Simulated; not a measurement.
Results of a calculation; reference values are marked as such.
All-electron atom: Sc+ in [Ar] 3d1 4s1.

Code: a radial shooting solver on a logarithmic mesh with Libxc functionals. Model: scalar-relativistic Kohn-Sham, LDA (Slater exchange, Perdew-Wang correlation), spin-unpolarised, spherical densities, finite nucleus; Fermi nuclear charge, rms radius 3.5459 fm.

Energy parts (eV):
total: -20736.680
kinetic: 20882.030
electron-nucleus: -49172.034
Hartree: 8558.276
exchange-correlation: -1004.951

Orbitals (lengths in bohr, moments of r in powers of bohr; r(max) is where P^2 peaks):
orbital,occ.,eigenvalue (eV),r(max)
1s,2,-4392.331,0.04791
2s,2,-480.0422,0.2843
2p,6,-395.1238,0.2322
3s,2,-61.7948,0.9264
3p,6,-40.6390,0.9666
3d,1,-10.2293,1.088
4s,1,-9.9532,2.895

The highest occupied level is 4s at -9.953 eV. For comparison, the ionisation energy in NIST's Atomic Spectra Database is 12.800 eV (measured). In exact Kohn-Sham theory the highest level is minus the ionisation energy, but local and semilocal functionals leave it too shallow, through self-interaction and a potential that decays too fast; potentials with the right tail come closer.

Beside tabulated values, note that spin-unpolarised runs miss the spin-polarisation part of the exchange energy of open shells.

Timing: the run behind this took 0.11 s of wall time on one thread (processor not recorded).
